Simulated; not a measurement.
All-electron atom: Fr V in [Hg] 6p3.

Method: scalar-relativistic Kohn-Sham, B86b exchange with PBE correlation, spin-unpolarised, spherical densities, finite nucleus; Fermi nuclear charge, rms radius 5.6951 fm; computed with a radial shooting solver on a logarithmic mesh with Libxc functionals.

Energy parts (eV):
| part | energy |
|---|---|
| total | -659775.71 |
| kinetic | 758949.97 |
| electron-nucleus | -1653304.88 |
| Hartree | 246225.96 |
| exchange-correlation | -11646.77 |

Orbitals (lengths in bohr, moments of r in powers of bohr; r(max) is where P^2 peaks):
orbital  occ.  eigenvalue (eV)    r(max)
1s          2        -101357.9  0.008955
2s          2        -18577.87   0.05253
2p          6        -15718.01   0.04426
3s          2        -4613.779    0.1483
3p          6        -3807.290    0.1497
3d         10        -3045.036    0.1221
4s          2        -1147.257    0.3316
4p          6        -883.1360    0.3519
4d         10        -596.3590    0.3561
4f         14        -285.0950    0.3142
5s          2        -262.1084    0.7039
5p          6        -184.0336    0.7823
5d         10         -97.7773    0.9055
6s          2         -65.9557     1.548
6p          3         -47.3750     1.834

The highest occupied level is 6p at -47.375 eV. The density falls to 0.001 e/bohr^3 at r = 3.57 bohr. For comparison, the ionisation energy in NIST's Atomic Spectra Database is 50 eV (theoretical). In exact Kohn-Sham theory the highest level is minus the ionisation energy, but local and semilocal functionals leave it too shallow, through self-interaction and a potential that decays too fast; potentials with the right tail come closer. Summed over all electrons, <r^2> = 43.99 bohr^2, which gives a Langevin (diamagnetic) susceptibility term of -34.8 x 10^-6 cm^3/mol. The electron density at the nucleus is 4.46e+06 e/bohr^3 (large components only).

Beside tabulated values, note that spin-unpolarised runs miss the spin-polarisation part of the exchange energy of open shells, and scalar-relativistic runs lack spin-orbit coupling.

Timing: the calculation behind this took 0.17 s (wall time) on one thread (processor not recorded).
